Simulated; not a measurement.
Candidate structures and what became of them. GeFCl2. Multiplicity 2 throughout.

The numbers are results of PBE0-D3(BJ)/def2-TZVP, unrestricted, not measurements.

```json
[
 {"": "A", "start": "T-shaped, trans Cl/F", "first stationary point": "first-order saddle (Cs; planar with angles of 105°, 110° and 146°; against the end: Cl–Ge 2.15/2.28 against 2.14 Å; F–Ge–Cl angles differing by up to 39°)", "final structure": "same bonds, pyramidal, angles summing to 323°", "point group": "Cs", "ΔE (kcal/mol)": "0.0"},
 {"": "B", "start": "pyramidal, angles summing to 284°", "first stationary point": "minimum", "final structure": "same bonds, pyramidal, angles summing to 323°", "point group": "Cs", "ΔE (kcal/mol)": "0.0"},
 {"": "C", "start": "T-shaped, trans Cl/Cl", "first stationary point": "first-order saddle (C2v; T-shaped, trans Cl/Cl; against the end: Cl–Ge 2.24 against 2.14 Å; sorted bond angles differing by up to 48°)", "final structure": "same bonds, pyramidal, angles summing to 323°", "point group": "Cs", "ΔE (kcal/mol)": "0.0"},
 {"": "D", "start": "trigonal planar", "first stationary point": "first-order saddle (C2v; T-shaped, trans Cl/Cl; against the end: Cl–Ge 2.24 against 2.14 Å; sorted bond angles differing by up to 48°)", "final structure": "same bonds, pyramidal, angles summing to 323°", "point group": "Cs", "ΔE (kcal/mol)": "0.0"}
]
```

A symmetric start tends to keep its symmetry and may stop on a saddle point; such points were followed down their imaginary modes. ΔE is the electronic energy of the final structure above the lowest one found. Bonds are judged by distance (1.2 times the sum of covalent radii, 1.32 for bridging hydrogen, 1.5 where pieces are held stiffly; atoms across a flat four-ring of two O, N, S or halogen bridges, and doubly bridged s-block atoms, are not joined). An optimiser finds the nearest stationary point, so a lower structure may exist.
